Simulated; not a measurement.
The numbers below are computed, except where a source is named.
All-electron atom: Li III in 2p1 (not the ground configuration). Level of theory: non-relativistic Kohn-Sham, PBEsol, spin-unpolarised, spherical densities, point nucleus; without spin polarisation the odd electron is poorly described (a radial shooting solver on a logarithmic mesh with Libxc functionals).

Normalised radial functions P(r) = r R(r), r in bohr:

r,2p
0.0267,0.0021
0.03235,0.0030
0.03889,0.0043
0.04712,0.0062
0.05664,0.0089
0.06808,0.0126
0.08249,0.0181
0.09915,0.0255
0.1192,0.0357
0.1444,0.0505
0.1736,0.0699
0.2086,0.0958
0.2528,0.1319
0.3039,0.1769
0.3682,0.2367
0.4426,0.3068
0.532,0.3886
0.6446,0.4833
0.7748,0.5768
0.9314,0.6629
1.128,0.7297
1.356,0.7557
1.63,0.7313
1.976,0.6475
2.375,0.5211
2.877,0.3675
3.459,0.2295
4.157,0.1219
5.037,0.0510
6.055,0.0174

2p: eigenvalue -24.011 eV, 0 radial nodes, <r> = 1.71 bohr, 90 % of the charge inside 2.74 bohr.

The calculation behind this took 0.02 s of wall time on one thread (processor not recorded).
